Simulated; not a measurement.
Reactions of `[OH][Hf]([F])([F])[SH]`.

Computed with an electronic-structure code on PBE0-D4/def2-TZVP structures; ΔE is electronic, products minus reactants. CCSD(T)/CBS is the MP2 limit (def2-TZVPP, def2-QZVPP) plus CCSD(T) − MP2 in def2-TZVPP, frozen cores. This one scheme is used for every species. DFT in def2-TZVPP. B3LYP here is the variant with VWN-RPA as its local correlation; programs differ in this. Elements past krypton have def2 core potentials. For Br, Hf, Se outer-core shells are correlated without core-valence functions, which leaves a few kJ/mol of doubt a bond. Scalar relativity is left out up to krypton. One conformer a species, not always the lowest.

```csv
reaction,PBE-D4 (kJ/mol),B3LYP-D4 (kJ/mol),CCSD(T)/CBS(def2) (kJ/mol)
`[OH][Hf]([F])([F])[SH]` + HBr → `[OH][Hf]([F])([F])[Br]` + H₂S,-65,-71,-72
`[OH][Hf]([F])([F])[SH]` + H–F → `[OH][Hf]([F])([F])[F]` + H₂S,-85,-92,-82
`[OH][Hf]([F])([F])[SH]` + `C#C` → `C#[C][Hf]([OH])([F])[F]` + H₂S,59,57,57
`[OH][Hf]([F])([F])[SH]` + HCl → `[OH][Hf]([F])([SH])[Cl]` + H–F,19,19,10
`[OH][Hf]([F])([F])[SH]` + H–F → `[F][Hf]([F])([F])[SH]` + H₂O,-46,-44,-38
`[OH][Hf]([F])([F])[SH]` + `C[SeH]` → `C[Se][Hf]([OH])([F])[F]` + H₂S,-1,-1,-5
`[OH][Hf]([F])([F])[SH]` + H₂O → `[OH][Hf]([OH])([F])[F]` + H₂S,-32,-42,-37
`[OH][Hf]([F])([F])[SH]` + H₂S → `[F][Hf]([F])([SH])[SH]` + H₂O,38,48,42
`[OH][Hf]([F])([F])[SH]` + HCl → `[F][Hf]([F])([SH])[Cl]` + H₂O,-26,-22,-26
```

Largest T1 diagnostic: 0.016, for `[F][Hf]([F])([F])[SH]`.

Wall times of runs on species here (2 to 10 atoms): PBE-D4/def2-TZVPP single point (17 runs), 0.2 to 3.3 s each on 2 to 4 threads, plus one NVIDIA H100 GPU for one of the runs; PBE0-D4/def2-TZVP vibrational analysis (16 runs), 0.8 s to 1.8 min each on 2 to 4 threads, plus one NVIDIA H100 GPU for one of the runs. They ran on various AMD EPYC, Arm Neoverse and Intel Xeon processors (where recorded). Some hosts and some GPUs were shared, and the program was a development build.
